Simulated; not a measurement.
Cost and result up the ladder for trans-Ru(SiMe3)2(CO)4 (C10H18O4RuSi2) (35 atoms). The state is a singlet with charge 0. Geometry: PBE-D4/def2-SVP.

Cartesian coordinates in Å:
```
C 1.0696 -0.7583 3.4425
C 2.3834 -2.5121 1.2820
C 3.2612 0.4122 1.6475
C -3.3011 -0.3563 -1.5897
C -2.3161 2.5462 -1.3372
C -1.0918 0.6726 -3.4482
C -1.4001 -0.6231 1.1804
C 1.3954 0.6197 -1.1786
C 0.0003 -1.7127 -0.8954
C -0.0056 1.7077 0.9001
O -2.2400 -0.9958 1.8863
O 2.2344 0.9923 -1.8857
O -0.0075 -2.7349 -1.4410
O 0.0007 2.7291 1.4473
Ru -0.0019 -0.0019 0.0013
Si 1.7586 -0.7570 1.6679
Si -1.7589 0.7573 -1.6672
H 1.8651 -1.0620 4.1566
H 0.2232 -1.4663 3.5554
H 0.7129 0.2494 3.7400
H 1.5625 -3.2567 1.3283
H 2.8390 -2.5687 0.2722
H 3.1565 -2.8095 2.0229
H 3.7576 0.4275 0.6555
H 2.9702 1.4529 1.8993
H 4.0100 0.0780 2.3974
H -4.0450 -0.0247 -2.3456
H -3.7881 -0.3164 -0.5938
H -3.0490 -1.4156 -1.8037
H -2.7603 2.6539 -0.3264
H -1.4689 3.2580 -1.4153
H -3.0845 2.8465 -2.0818
H -0.2212 1.3444 -3.5945
H -0.7764 -0.3572 -3.7154
H -1.8842 0.9817 -4.1633
```

The program on 2 threads of AMD EPYC 7R13 on a shared host and a share (18 GiB) of an NVIDIA H100 80GB HBM3. Times are rough, and most runs start from the orbitals of an earlier one. PBE0-D4/def2-TZVP serves as the yardstick here, not as an exact answer. Differences are given only for rows in sets of like size (and for xTB, whose basis is part of the method), since another set adds its own error. Binding counts from free atoms at the same level (C triplet, O triplet, Ru quintet, Si triplet, H doublet; other spins of the atoms weren't run), without zero-point energy or a counterpoise term.

In the def2 sets Ru takes a core potential; there is no spin–orbit coupling. Correlated methods freeze 24 core orbitals; core or outer-core shells of Ru are correlated, in sets that lack core-valence functions. The rows differ in basis, and correlated rows in double-zeta sets carry the largest basis error. Single mean-field runs in def2-TZVP are fitted with def2-universal-jkfit. No other spin state of charge 0 was run. Another isomer (singlet) lies 0.09 eV lower at PBE0-D4/def2-TZVP; other spin states weren't run for this one.

Correlated methods converge slowly with the basis, most of all in double-zeta sets.

```tsv
level	functions	wall time	binding energy per atom (eV)	difference from PBE0-D4/def2-TZVP (eV)	remarks
PBE0-D4/def2-TZVP	656	3.6 s	4.47	0.00	–
PBE-D4/def2-SVP	353	3.6 s	4.64	–	–
MP2/def2-SVP	353	4.2 s	4.41	–	test for broken spin undecided
PBE0-D4/def2-SVP	353	4.6 s	4.51	–	–
PBE-D4/def2-TZVP (with forces)	656	5.5 s	4.61	0.13	–
r2SCAN-D4/def2-TZVP	656	5.5 s	4.50	0.02	–
r2SCANh-D4/def2-TZVP	656	6 s	4.45	-0.02	–
```
